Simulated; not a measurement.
Reactions of `[CH3][Ga]([CH3])[NH2]`.

Gas-phase electronic energies from the program, PBE0-D4/def2-TZVP geometries. CCSD(T)/CBS adds triple-zeta CCSD(T) − MP2 to the extrapolated MP2 energy (def2 sets, frozen cores). This one scheme is used for every species. DFT in def2-TZVPP. def2 core potentials past Kr. For Ga, Hf, Sc, Sn outer-core shells are correlated without core-valence functions, which leaves a few kJ/mol of doubt a bond. Scalar relativity is left out up to krypton. Each species was taken in one conformer, which may not be the lowest.

```json
{"reaction": "`[CH3][Ga]([CH3])[NH2]` + `[SiH3][O][Hf]([Cl])([Cl])[Cl]` → `[CH3][Ga]([CH3])[O][SiH3]` + `[NH2][Hf]([Cl])([Cl])[Cl]`", "PBE0-D4 (kJ/mol)": "48", "PBE-D4 (kJ/mol)": "48", "CCSD(T)/CBS(def2) (kJ/mol)": "54"}
{"reaction": "`[CH3][Ga]([CH3])[NH2]` + `FCSS` → `CSSCF` + `[CH3][GaH][NH2]`", "PBE0-D4 (kJ/mol)": "25", "PBE-D4 (kJ/mol)": "23", "CCSD(T)/CBS(def2) (kJ/mol)": "31"}
{"reaction": "`[CH3][Ga]([CH3])[NH2]` + `C=CCO` → `[CH3][Ga]([NH2])[OH]` + `C=CCC`", "PBE0-D4 (kJ/mol)": "-109", "PBE-D4 (kJ/mol)": "-106", "CCSD(T)/CBS(def2) (kJ/mol)": "-116"}
{"reaction": "`[CH3][Ga]([CH3])[NH2]` + `C[O][Sc]([Cl])[Cl]` → `C[O][Ga]([CH3])[NH2]` + `[CH3][Sc]([Cl])[Cl]`", "PBE0-D4 (kJ/mol)": "141", "PBE-D4 (kJ/mol)": "144", "CCSD(T)/CBS(def2) (kJ/mol)": "141"}
{"reaction": "`[CH3][Ga]([CH3])[NH2]` + HCl → `[CH3][Ga]([NH2])[Cl]` + CH₄", "PBE0-D4 (kJ/mol)": "-149", "PBE-D4 (kJ/mol)": "-144", "CCSD(T)/CBS(def2) (kJ/mol)": "-145"}
{"reaction": "`[CH3][Ga]([CH3])[NH2]` + `ClB[CH2][SnH3]` → `[CH3][Ga]([CH3])[BH]Cl` + `N[CH2][SnH3]`", "PBE0-D4 (kJ/mol)": "196", "PBE-D4 (kJ/mol)": "191", "CCSD(T)/CBS(def2) (kJ/mol)": "208"}
```

Largest T1 diagnostic: 0.015, for `C[O][Sc]([Cl])[Cl]`.

Wall times of runs on species here (2 to 14 atoms): PBE-D4/def2-TZVPP single point (19 runs), 0.25 to 15 s each on 2 to 4 threads, plus one NVIDIA H100 GPU for 3 of the runs; PBE0-D4/def2-TZVP vibrational analysis (17 runs), 1.5 s to 3.9 min each on 2 to 4 threads, plus one NVIDIA H100 GPU for 3 of the runs. They ran on various AMD EPYC, Arm Neoverse and Intel Xeon processors (where recorded). Some hosts and some GPUs were shared with other jobs. The program was a development build.
